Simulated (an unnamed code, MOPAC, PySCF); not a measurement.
The same groups moved round the core (norbornane mercapto+boryl). Gas-phase values, no solvent. One relaxed conformer stands for each flexible species; it need not be the lowest. Strings in code marks are SMILES.

Quantity: electronic energy of isomers of C7H13BS relative to `B[C@]12CC[C@](S)(CC1)C2`, in kJ/mol. Semi-empirical values (MOPAC) are differences of heats of formation.

Level 1: ωB97X-D3(BJ)/def2-TZVP // PBE0-D3(BJ)/def2-SVP (PySCF)
Level 2: PBE/6-31G* // PBE0-D3(BJ)/def2-SVP (PySCF)
Level 3: HF/cc-pVDZ // PBE0-D3(BJ)/def2-SVP (unnamed code)
Level 4: PM7 // PBE0-D3(BJ)/def2-SVP (MOPAC)

```json
[
 {"species": "`B[C@@H]1C[C@@]2(S)CC[C@@H]1C2`", "level 1": "3.93", "level 2": "5.16", "level 3": "(withheld)", "level 4": "10.18"},
 {"species": "`B[C@@]12CC[C@@H](C1)[C@@H](S)C2`", "level 1": "7.02", "level 2": "4.69", "level 3": "7.53", "level 4": "(withheld)"},
 {"species": "`B[C@@H]1[C@@H]2CC[C@@H](C2)[C@H]1S`", "level 1": "8.88", "level 2": "9.41", "level 3": "(withheld)", "level 4": "19.37"}
]
```

Task: What belongs in the gaps?

Result: 
- `B[C@@H]1C[C@@]2(S)CC[C@@H]1C2`, level 3: 0.49
- `B[C@@]12CC[C@@H](C1)[C@@H](S)C2`, level 4: 7.57
- `B[C@@H]1[C@@H]2CC[C@@H](C2)[C@H]1S`, level 3: 6.97
